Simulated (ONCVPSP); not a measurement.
An all-electron radial function and its pseudo partner (francium)

Columns: radius, all-electron u(r) and pseudo u(r) of the 6p shell (level -12.34 eV) of francium in the configuration [Xe] 4f14 5d10 6s2 6p6 7s1; LDA (Perdew-Zunger), scalar-relativistic, ONCV scheme, ONCVPSP 4.0.1.

```json
{"r (bohr)": "0.173", "all-electron": "-0.0396", "pseudo": "0.0157"}
{"r (bohr)": "0.345", "all-electron": "0.2022", "pseudo": "0.0610"}
{"r (bohr)": "0.518", "all-electron": "-0.2266", "pseudo": "0.1319"}
{"r (bohr)": "0.690", "all-electron": "-0.3893", "pseudo": "0.2211"}
{"r (bohr)": "0.862", "all-electron": "-0.2346", "pseudo": "0.3208"}
{"r (bohr)": "1.035", "all-electron": "0.0466", "pseudo": "0.4230"}
{"r (bohr)": "1.208", "all-electron": "0.3200", "pseudo": "0.5187"}
{"r (bohr)": "1.380", "all-electron": "0.5300", "pseudo": "0.6004"}
{"r (bohr)": "1.553", "all-electron": "0.6690", "pseudo": "0.6639"}
{"r (bohr)": "1.725", "all-electron": "0.7443", "pseudo": "0.7052"}
{"r (bohr)": "1.898", "all-electron": "0.7710", "pseudo": "0.7243"}
{"r (bohr)": "2.070", "all-electron": "0.7626", "pseudo": "0.7221"}
{"r (bohr)": "2.242", "all-electron": "0.7309", "pseudo": "0.7015"}
{"r (bohr)": "2.415", "all-electron": "0.6845", "pseudo": "0.6661"}
{"r (bohr)": "2.588", "all-electron": "0.6303", "pseudo": "0.6204"}
{"r (bohr)": "2.760", "all-electron": "0.5732", "pseudo": "0.5687"}
{"r (bohr)": "2.932", "all-electron": "0.5160", "pseudo": "0.5145"}
{"r (bohr)": "3.105", "all-electron": "0.4606", "pseudo": "0.4602"}
{"r (bohr)": "3.278", "all-electron": "0.4085", "pseudo": "0.4084"}
{"r (bohr)": "3.450", "all-electron": "0.3606", "pseudo": "0.3606"}
{"r (bohr)": "3.623", "all-electron": "0.3168", "pseudo": "0.3168"}
{"r (bohr)": "3.795", "all-electron": "0.2775", "pseudo": "0.2775"}
{"r (bohr)": "3.968", "all-electron": "0.2423", "pseudo": "0.2422"}
{"r (bohr)": "4.140", "all-electron": "0.2111", "pseudo": "0.2111"}
{"r (bohr)": "4.312", "all-electron": "0.1836", "pseudo": "0.1836"}
{"r (bohr)": "4.485", "all-electron": "0.1592", "pseudo": "0.1592"}
```

Task: How many radial nodes do the two functions have?

Result: The all-electron 6p function has n − l − 1 = 4 (the table is too coarse to show those close to the nucleus); the pseudo-wave has 0, since the states of the same l below it are removed with the core.

Task: At about which radius was the pseudo-wave matched?

Result: 3.45 bohr. The columns agree to 0.0005 from 3.10 bohr on; several derivatives are matched, so the curves merge somewhat inside the radius.

Task: Is the pseudo-wave norm-conserving?

Result: Yes: the ONCV scheme keeps the norm inside the radius equal to the all-electron one, which fixes the energy derivative of the logarithmic derivative at the level.

Cost: the ONCVPSP run behind this took 3.8 s of wall time on one thread (processor not recorded).
